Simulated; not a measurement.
Two isomers of CH3BClFZn: A = `[F][Zn][CH2]BCl`, B = `B[CH](Cl)[Zn][F]`.

Computed with an electronic-structure code on PBE0-D4/def2-TZVP structures; ΔE is electronic, products minus reactants. CBS: MP2 limit from def2 TZ/QZ plus the TZ coupled-cluster correction, frozen cores. Functionals use def2-TZVPP. B3LYP here is the variant with VWN-RPA as its local correlation; programs differ in this. Scalar relativity is left out up to krypton. Each species was taken in one conformer, which may not be the lowest.

**Question.** Which isomer does CCSD(T)/CBS put lower? Give the gap. (Best estimate.)

**Answer.** Computed: A, by 41.3 kcal/mol.

**Question.** Give E(B) − E(A) in kcal/mol with PBE0-D4, B3LYP, ωB97M-V, CCSD/def2-TZVPP, B2PLYP, PBE-D4, MP2/def2-TZVPP. (An estimate is asked.)

**Answer.** The calculation gave: PBE0-D4 41.1, B3LYP 41.5, ωB97M-V 41.5, CCSD/def2-TZVPP 42.7, B2PLYP 42.2, PBE-D4 39.4, MP2/def2-TZVPP 43.3. None reverses the order clearly.

Largest T1 diagnostic: 0.015.

From PBE to PBE0 (25 % exact exchange), in def2-TZVPP and without D4, E(B) − E(A) moves by +1.7 kcal/mol. In def2-TZVPP, CCSD(T) changes the Hartree–Fock value by −3.0 kcal/mol (the triples alone add −0.8 kcal/mol) and MP2 by −1.6 kcal/mol.

Wall times of runs on species here (8 atoms): PBE-D4/def2-TZVPP single point (2 runs), 2.3 to 2.8 s each; PBE0-D4/def2-TZVPP single point (2 runs), 3.2 to 4 s each; wB97M-V/def2-TZVPP single point (2 runs), 12 to 13 s each; PBE0-D4/def2-TZVP relaxation (2 runs), 32 to 38 s each. They ran on 4 threads of Arm Neoverse V1 or Arm Neoverse V2. The hosts were shared, and the program was a development build.
